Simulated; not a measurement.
**A barrier at the coupled-cluster level**

Start structure (CH2BrClF (charge -1), closed shell), relaxed at PBE0-D4/def2-TZVPD:

```
6
angstrom
Cl -0.7830 -1.7829 0.7393
C -0.2395 -0.3527 -0.1933
F -0.6416 -0.4995 -1.4871
Br 1.5056 2.3948 0.8283
H 0.8439 -0.2946 -0.1341
H -0.6854 0.5350 0.2470
```

The step: [CH₂ClF ([F][CH2][Cl]) + Br]⁻ → [CH₂BrF ([F][CH2][Br]) + Cl]⁻; bonds formed: C2–Br4; bonds broken: Cl1–C2. Computed with an electronic-structure code (basis: def2-TZVPPD and def2-QZVPPD); correlated methods freeze the cores. Filled d shells of the heavier atoms are correlated. The def2 sets are not built for correlating such inner shells, so the correlated values are less sure here. Extrapolation: Hartree–Fock as exp(−7.88 √X), correlation as X^−2.97. Energies below are by CCSD(T) at an estimated basis limit (MP2 extrapolated from triple and quadruple zeta, plus CCSD(T) − MP2 in triple zeta).

What are the electronic barrier and the energy of the step, from the start structure to the end structure? (To be estimated.)

The calculation gives: Barrier 80.5 kJ/mol; step energy 32.8 kJ/mol (uphill); reverse barrier, their difference, 47.7 kJ/mol. Barrier and step energy count from the start structure, the reverse barrier from the end structure.

The saddle point: One imaginary mode of 366i cm⁻¹.
```tsv
pair	start (Å)	saddle (Å)	end (Å)
C2–Br4	3.41	2.45	1.97
Cl1–C2	1.79	2.40	3.18
```

Zero-point energy (harmonic, PBE0-D4): ZPE is 81.7 kJ/mol at the start and 78.9 kJ/mol at the saddle, so the barrier goes from 80.5 to 77.7 kJ/mol.

The T1 diagnostic stays at or below 0.015. The start structure is not quite a true minimum (one mode of 49i cm⁻¹). The end structure is not quite a true minimum (one mode of 62i cm⁻¹).

Labels in which every atom is bracketed show which atoms are joined, not bond orders.

For scale, one of the runs: CCSD(T)/def2-TZVPPD, 219 basis functions, launched by `dft run in.yaml --threads 4 --pin off --events-out ev --progress --plain --max-ram 9574MiB`. The run took 94 s on 4 CPU threads of a Oxide Virtual Turin-like (shared host), with 3.5 GiB of host memory at its peak.
